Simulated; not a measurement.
Computed with an electronic-structure code on PBE0-D4/def2-TZVP structures; ΔE is electronic, products minus reactants. CBS: MP2 limit from def2 TZ/QZ plus the TZ coupled-cluster correction, frozen cores. This one scheme is used for every species. Functionals use def2-TZVPP. B3LYP here is the variant with VWN-RPA as its local correlation; programs differ in this. For Ga outer-core shells are correlated without core-valence functions, which leaves a few kJ/mol of doubt a bond. Scalar relativity is left out up to krypton. One conformer a species, not always the lowest.

Consider the ligand exchange at a Ga–C bond: `C[CH](C)[GaH2]` + `F[SiH2]N[SiH3]` → `F[SiH2][N]([SiH3])[GaH2]` + `CCC`.

```
             level  ΔE (kJ/mol)  difference from CCSD(T)/CBS
           PBE0-D4        -90.3                          3.1
           ωB97X-V        -92.4                          1.0
           ωB97M-V        -90.9                          2.5
               PBE        -85.5                          7.9
            r2SCAN        -94.0                         -0.6
              PBE0        -88.0                          5.4
             B3LYP        -89.0                          4.4
     HF/def2-TZVPP        -98.5                         -5.1
SCS-MP2/def2-TZVPP        -98.5                         -5.1
   CCSD/def2-TZVPP        -96.2                         -2.8
CCSD(T)/def2-TZVPP        -97.1                         -3.7
     HF/def2-QZVPP        -99.3                         -5.9
    MP2/def2-QZVPP        -96.0                         -2.6
      HF/CBS(def2)        -99.4                         -6.0
     MP2/CBS(def2)        -94.2                         -0.8
    CCSD/CBS(def2)        -92.5                          0.9
       CCSD(T)/CBS        -93.4                            0
```

Largest T1 diagnostic among the species: 0.013.

The D4 term adds −4.2 kJ/mol with B3LYP and −2.3 kJ/mol with PBE0; it sums over pairs of atoms, weighted by their polarisabilities, and B3LYP, whose exchange is more repulsive, gets the larger term.

CCSD(T)/CBS has its own doubt, a few kJ/mol and more with outer-core shells, so smaller differences from it don't rank the levels.

Wall times of runs on species here (10 to 13 atoms): PBE0-D4/def2-TZVPP single point (4 runs), 2.3 to 13 s each on 2 to 4 threads, plus one NVIDIA H100 GPU for one of the runs; wB97M-V/def2-TZVPP single point (4 runs), 9.1 to 12 s each on 2 to 4 threads, plus one NVIDIA H100 GPU for one of the runs; MP2/def2-QZVPP single point (3 runs), 13 to 23 s each on 2 to 4 threads, plus one NVIDIA H100 GPU for one of the runs; PBE0-D4/def2-TZVP vibrational analysis (3 runs), 46 s to 2.5 min each on 2 to 4 threads, plus one NVIDIA H100 GPU for one of the runs. They ran on AMD EPYC 7R13 or Arm Neoverse V2 (where recorded). Some hosts and some GPUs were shared with other jobs. The program was a development build.
